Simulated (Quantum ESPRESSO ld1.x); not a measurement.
U LI, configuration [Kr] 4d6.

Calculated with ld1.x of Quantum ESPRESSO 7.5: scalar-relativistic Kohn-Sham, LDA (Slater exchange, Perdew-Zunger correlation), spin-polarised, spherical densities, point nucleus; open shells are filled with parallel spins first.

Energy parts (hartree):
part                      energy
total                 -26193.720
kinetic                31143.206
electron-nucleus      -62357.208
Hartree                 5374.665
exchange-correlation    -354.382

Orbitals (lengths in bohr, moments of r in powers of bohr; r(max) is where P^2 peaks):
orbital  occ.  eigenvalue (hartree)      <r>  r(max)
1s up       1              -4356.08  0.01364  0.0081
1s down     1              -4356.07  0.01364  0.0081
2s up       1              -889.545  0.05728   0.048
2s down     1              -889.335  0.05728   0.048
2p up       3              -754.446  0.05339   0.041
2p down     3              -754.261  0.05339   0.041
3s up       1              -291.229   0.1466   0.136
3s down     1              -291.086   0.1466   0.136
3p up       3              -253.524   0.1503   0.138
3p down     3              -253.371   0.1503   0.138
3d up       5              -221.663   0.1363   0.113
3d down     5              -221.469   0.1363   0.113
4s up       1              -131.544   0.2974   0.291
4s down     1              -131.083   0.2974   0.291
4p up       3              -117.893   0.3124   0.308
4p down     3              -117.442   0.3126   0.308
4d up       5              -105.304   0.3110   0.303
4d down     1              -104.849   0.3113   0.303

The highest occupied level is 4d down at -2853.1 eV. Summed over all electrons, <r^2> = 1.979 bohr^2, which gives a Langevin (diamagnetic) susceptibility term of -1.57 x 10^-6 cm^3/mol. The density falls to 0.001 e/bohr^3 at r = 0.87 bohr. For comparison, the ionisation energy in NIST's Atomic Spectra Database is 2867 eV (theoretical). In exact Kohn-Sham theory the highest level is minus the ionisation energy; the functional's error, spin-orbit coupling or QED terms that a run lacks, the filling of open shells and the uncertainty of a tabulated value can all part the two.

Beside tabulated values, note that scalar-relativistic runs lack spin-orbit coupling.

The calculation behind this needed 0.76 s of wall time on one thread (processor not recorded).
